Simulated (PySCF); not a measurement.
Al(Me)(OH)2(PH3) (CH₈AlO₂P), SMILES P.[Al]([OH])([OH])[CH3] (of its parts, which are bonded in the computed structure), neutral, multiplicity 1.

The structure is a stationary point at r2SCAN-D4/def2-SVP. The structure was generated by enumeration; whether it is a known compound was not checked. Other conformers were not sampled.

Two levels are set side by side: TDA-PBE/def2-SVPD (PySCF) and TDA-M06-2X/def2-SVPD (PySCF). Vertical, same geometry. The lowest singlet is HOMO→LUMO 98 % with PBE and HOMO→LUMO 91 % with the other functional; states are paired by order. Differences are taken from unrounded values.

```json
[
 {"quantity": "lowest singlet excitation (eV)", "TDA-M06-2X": "6.67", "TDA-PBE": "5.42", "TDA-PBE minus TDA-M06-2X": "-1.25"},
 {"quantity": "lowest triplet excitation (TDA) (eV)", "TDA-M06-2X": "6.25", "TDA-PBE": "5.21", "TDA-PBE minus TDA-M06-2X": "-1.04"},
 {"quantity": "first bright state (f over 0.05) (eV)", "TDA-M06-2X": "6.67", "TDA-PBE": "6.46", "TDA-PBE minus TDA-M06-2X": "-0.21"},
 {"quantity": "its oscillator strength", "TDA-M06-2X": "0.10", "TDA-PBE": "0.14", "TDA-PBE minus TDA-M06-2X": "0.05"}
]
```

A lower first singlet is the usual sign of a functional without exact exchange. Differences between two approximate levels are no errors against the true value.

Rough cost on one machine, each run with all the roots and properties that it gave: TDA-M06-2X against TDA-PBE about 10 times.
